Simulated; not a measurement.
CHO$_{2}$ (SMILES O=[C]O), doublet, geometry from GFN2-xTB.

Input for the program:
Input:
```yaml
crystal:
  periodic: [false, false, false]
  atoms:
    - {symbol: O, position_ang: [-1.03300099, -0.39412693, -0.00168439]}
    - {symbol: C, position_ang: [-0.02709385, 0.41048045, -0.01284311]}
    - {symbol: O, position_ang: [1.15649400, 0.25596664, 0.00752085]}
    - {symbol: H, position_ang: [-0.82538098, -1.35760035, 0.03036691]}
basis:
  gaussian:
    orbitals: def2-SVP
hamiltonian:
  xc: hf
magnetization: {spin_polarized: true, initial_magnetization: 1}
```

Problem. What does this run give for the number of basis functions, total energy, <S^2>?

Solution. 
The number of basis functions is 47 and the total energy is -187.9806 Eh. The <S^2> is 0.763.
